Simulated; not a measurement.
Reactions of C2H12ClGeNSi2, SMILES `C[SiH](C)[N]([GeH3])[SiH2]Cl`.

Computed with an electronic-structure code on PBE0-D4/def2-TZVP structures; ΔE is electronic, products minus reactants. CCSD(T)/CBS adds triple-zeta CCSD(T) − MP2 to the extrapolated MP2 energy (def2 sets, frozen cores). This one scheme is used for every species. Functionals use def2-TZVPP. B3LYP here is the variant with VWN-RPA as its local correlation; programs differ in this. For Ge outer-core shells are correlated without core-valence functions, which leaves a few kJ/mol of doubt a bond. Scalar relativity is left out up to krypton. One conformer a species, not always the lowest.

```tsv
reaction	CCSD(T)/CBS(def2) (kcal/mol)
`C[SiH](C)[N]([GeH3])[SiH2]Cl` + `CCl` → `C[SiH](C)CCl` + `Cl[SiH2][NH][GeH3]`	17.7
`C[SiH](C)[N]([GeH3])[SiH2]Cl` + `C=C[SiH2]Cl` → `C[SiH](C)[SiH2]Cl` + `C=C[N]([GeH3])[SiH2]Cl`	28.6
`C[SiH](C)[N]([GeH3])[SiH2]Cl` + `CCS[SiH2]Cl` → `C[SiH](C)S[SiH2]Cl` + `CC[N]([GeH3])[SiH2]Cl`	4.5
`C[SiH](C)[N]([GeH3])[SiH2]Cl` + `C[CH2][GeH3]` → `C[SiH](C)[GeH3]` + `CC[N]([GeH3])[SiH2]Cl`	?
`C[SiH](C)[N]([GeH3])[SiH2]Cl` + `CCO[SiH3]` → `C[SiH](C)O[SiH3]` + `CC[N]([GeH3])[SiH2]Cl`	?
`C[SiH](C)[N]([GeH3])[SiH2]Cl` + `[NH2][AlH2]` → `C[SiH](C)[NH][AlH2]` + `Cl[SiH2][NH][GeH3]`	2.9
```

Problem. Fill in the missing values. (Estimate.)

Solution. The program gave: `C[SiH](C)[N]([GeH3])[SiH2]Cl` + `C[CH2][GeH3]` → `C[SiH](C)[GeH3]` + `CC[N]([GeH3])[SiH2]Cl`: +25.7 kcal/mol; `C[SiH](C)[N]([GeH3])[SiH2]Cl` + `CCO[SiH3]` → `C[SiH](C)O[SiH3]` + `CC[N]([GeH3])[SiH2]Cl`: -14.3 kcal/mol.

Largest T1 diagnostic: 0.012, for `C=C[N]([GeH3])[SiH2]Cl`.

Wall times of runs on species here (5 to 19 atoms): PBE0-D4/def2-TZVPP single point (16 runs), 1.3 to 12 s each on 2 to 4 threads, plus one NVIDIA H100 GPU for 7 of the runs; PBE0-D4/def2-TZVP vibrational analysis (7 runs), 16 s to 2.8 min each on 2 to 4 threads, plus one NVIDIA H100 GPU for one of the runs. They ran on various AMD EPYC, Arm Neoverse and Intel Xeon processors (where recorded). Some hosts and some GPUs were shared with other jobs. The program was a development build.
